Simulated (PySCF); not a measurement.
C2H7Si, charge +1, singlet, at a GFN2-xTB geometry (a state made from the parent by changing its charge). Base run: PBE/STO-3G (PySCF).

PySCF was given this input:
```python
from pyscf import gto, scf, dft

mol = gto.Mole()
mol.atom = '''
    C    -1.62624337    0.42156134    0.24093398
    Si   -0.01517533   -0.46770443   -0.11314381
    C     1.64961158    0.38961387   -0.04419203
    H    -1.75531671    1.28942386   -0.40852102
    H    -2.49438178   -0.22638763    0.09746173
    H    -1.66131237    0.78933846    1.26805999
    H    -0.05043763   -1.88106441   -0.45682353
    H     2.13026988    0.40874414   -1.02434443
    H     2.33849013   -0.12300738    0.63050550
    H     1.56493392    1.42376383    0.29722346
'''
mol.basis = 'sto-3g'
mol.charge = 1
mol.verbose = 4
mol.build()

mf = dft.RKS(mol)
mf.xc = 'pbe'
mf.kernel()
```

Each row names what was changed in the base input (with any setting that the change needs).

| change | ΔE vs base (mEh) | fitting functions |
|---|---|---|
| base | 0.000 | - |
| auxbasis = even-tempered beta=1.6 | -6.247 | 303 |
| auxbasis = even-tempered beta=3.0 | -15.486 | 138 |
| auxbasis = def2-universal-jkfit | -1.350 | 404 |
| auxbasis = cc-pvtz-ri | -11.137 | 494 |
| auxbasis = autoaux | -6.530 | 283 |
| auxbasis = cc-pvdz-jkfit | -0.331 | 413 |
| auxbasis = cc-pvqz-jkfit | -0.260 | 717 |
| auxbasis = def2-tzvp-ri | -15.772 | 370 |
| auxbasis = def2-universal-jfit | -1.868 | 226 |

A fitting set is made for a task (jfit for Coulomb, jkfit for Coulomb and exchange, ri for correlation) and for a family of orbital bases.
